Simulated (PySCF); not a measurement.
Bonds: Mo1-N2, Mo1-C6, Mo1-N8, Mo1-C12, Mo1-C14, Mo1-C16, C6-O7, C12-O13, C14-O15, C16-O17. N2 carries H3, H4, H5; N8 carries H9, H10, H11.

Geometry: PBE0-D3(BJ)/def2-SVP; GIAO absolute shieldings from PySCF 2.14.0 with density-fitted response routines, gas phase, scalar relativity only through the core potential, averaged over equivalent atoms.

At B3LYP/pcSseg-1 (def2-TZVP on Mo) (240 basis functions, 2.4 min wall time on 1 thread of an Intel Xeon, shared host):
```csv
atoms,σ (ppm)
N2/N8,262.6
H3/H4/H5/H9/H10/H11,30.28
C6/C12,-51.3
C14/C16,-34.4
O7/O13,-93.1
O15/O17,-72.7
```

What do these become at PBE0/pcSseg-1 (def2-TZVP on Mo)?

Answers


```json
{"atoms": "N2/N8", "σ at PBE0/pcSseg-1 (def2-TZVP on Mo)": "268.5", "change": "+5.9"}
{"atoms": "H3/H4/H5/H9/H10/H11", "σ at PBE0/pcSseg-1 (def2-TZVP on Mo)": "30.23", "change": "-0.05"}
{"atoms": "C6/C12", "σ at PBE0/pcSseg-1 (def2-TZVP on Mo)": "-45.3", "change": "+6.0"}
{"atoms": "C14/C16", "σ at PBE0/pcSseg-1 (def2-TZVP on Mo)": "-30.0", "change": "+4.4"}
{"atoms": "O7/O13", "σ at PBE0/pcSseg-1 (def2-TZVP on Mo)": "-89.7", "change": "+3.4"}
{"atoms": "O15/O17", "σ at PBE0/pcSseg-1 (def2-TZVP on Mo)": "-71.8", "change": "+0.9"}
```

The largest change is at C6/C12 (carbon bonded to Mo, O). Cost: 240 basis functions, 3.3 min wall time on 1 thread of an Intel Xeon, shared host.

Mo is described by an effective core potential, so it has no shielding of its own here; spin–orbit effects on the atoms bonded to it, which can be large, are absent, and the values of these neighbours are rough. The averaged H atoms aren't alike in the static structure (σ from 29 to 31 ppm); the average presumes fast exchange among these sites.
